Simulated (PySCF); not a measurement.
Unknown compound

The spectra below were simulated for a compound C₈H₁₁P.

¹H NMR (600 MHz, computed): δ 7.44 (m, 2H), 7.41 (m, 2H), 7.33 (m, 1H), 1.19 (m, 6H).

¹³C{¹H} NMR (computed): δ 149.8 (C), 135.4 (CH), 133.8 (CH), 132.6 (CH), 16.9 (CH3).

- geometry from PBE0-D3(BJ)/def2-SVP
- NMR shieldings at PBE0/pcSseg-1/GIAO
- run in PySCF 2.14.0 with density-fitted response routines
- one computed conformer, rapidly exchanging positions averaged, isolated molecule, relativity neglected

References, each an isolated molecule treated in the same way: ¹H (σ = 31.27 ppm) and ¹³C (σ = 184.41 ppm) vs TMS.

Q: Which candidate is it?
A. Cc1ccpc(C)c1C
B. C=Cc1c[pH]c(C)c1C
C. CP(C)c1ccccc1

A: C. 

5 carbon signals for 8 carbons: some carbons are equivalent by symmetry or fast rotation. Carbon types of the structure: 1 × C, 5 × CH, 2 × CH3, which accounts for all hydrogens. δC 149.8: substituted aromatic carbon. δC 135.4, 133.8, 132.6: aromatic CH; the aromatic region. δC 16.9: methyl carbon bonded to P. δH 7.44, 7.41, 7.33: hydrogen on an aromatic CH; it sits in the deshielding region of the aromatic ring current. δH 1.19: hydrogen on a methyl carbon bonded to P.

The others: C=Cc1c[pH]c(C)c1C would give 8 carbon signals, not 5; Cc1ccpc(C)c1C would give 8 carbon signals, not 5.

Splittings by ³¹P in the carbon and heteronuclear signals aren't shown, as no couplings were computed. Shifts are as computed. Against solution values, carbons near 30 ppm lie about +2 ppm off and those near 130 ppm about +5 ppm. Of 1211 compounds with measured shifts, 218 miss one by over three times the rms of a fit or turn the order of signals round; such compounds aren't used in these exercises. Multiplicities follow the n + 1 count of equivalent neighbours, as no J values were calculated; m marks all less simple cases, F and P coupling included.

Cost: 3 timed runs behind this (PBE0/pcSseg-1 NMR shielding; inputs of 20 atoms) took 30 to 73 s of wall time each, on one thread of various AMD EPYC and Arm Neoverse processors. The hosts were shared with other jobs, which can slow a run.
